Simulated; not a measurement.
Reactions of C2H9NO2Si (`CO[Si](C)(N)O`).

Program: an electronic-structure code. Geometries: PBE0-D4/def2-TZVP. ΔE: electronic, gas phase. CBS: MP2 limit from def2 TZ/QZ plus the TZ coupled-cluster correction, frozen cores. This one scheme is used for every species. DFT in def2-TZVPP. B3LYP here is the variant with VWN-RPA as its local correlation; programs differ in this. For Br, Ge outer-core shells are correlated without core-valence functions, which leaves a few kJ/mol of doubt a bond. Scalar relativity is left out up to krypton. One conformer a species, not always the lowest.

| reaction | PBE0-D4 (kJ/mol) | B3LYP-D4 (kJ/mol) |
| --- | --- | --- |
| `CO[Si](C)(N)O` + HBr → `CO[Si](C)(O)Br` + NH₃ | -50 | -45 |
| `CO[Si](C)(N)O` + H₂O → `CO[Si](N)(O)O` + CH₄ | -114 | -122 |
| `CO[Si](C)(N)O` + H₂ → `CO[SiH](C)N` + H₂O | 94 | 100 |
| `CO[Si](C)(N)O` + HCl → `CO[Si](C)(N)Cl` + H₂O | -9 | -3 |
| `CO[Si](C)(N)O` + H₂ → `CO[SiH](N)O` + CH₄ | -17 | -20 |
| `CO[Si](C)(N)O` → `CO[Si]C` + `NO` | 594 | 584 |
| `CO[Si](C)(N)O` + H₂ → `CO[SiH](C)O` + NH₃ | 48 | 51 |
| `CO[Si](C)(N)O` + HCl → `CO[Si](C)(O)Cl` + NH₃ | -54 | -51 |
| `CO[Si](C)(N)O` → `CO[Si]N` + CH₃OH | 347 | 335 |
| `CO[Si](C)(N)O` + `[OH][GeH]([OH])[OH]` → `C[O][GeH]([OH])[OH]` + `CO[SiH](N)O` | 108 | 101 |

Q: Give the CCSD(T)/CBS values in the same order. (Estimate.)

A: Computed: -48, -118, 97, -6, -18, 606, 51, -51, 350, 107 kJ/mol.

Largest T1 diagnostic: 0.014, for `CO[Si]C`.

Wall-clock times of runs on species here (2 to 15 atoms): PBE0-D4/def2-TZVPP single point (20 runs), 0.05 to 13 s each on 2 to 4 threads, plus one NVIDIA H100 GPU for 7 of the runs; PBE0-D4/def2-TZVP relaxation (20 runs), 0.15 to 61 s each on 2 to 4 threads, plus one NVIDIA H100 GPU for 7 of the runs. They ran on various AMD EPYC and Arm Neoverse processors (where recorded). Some hosts and some GPUs were shared, and the program was a development build.
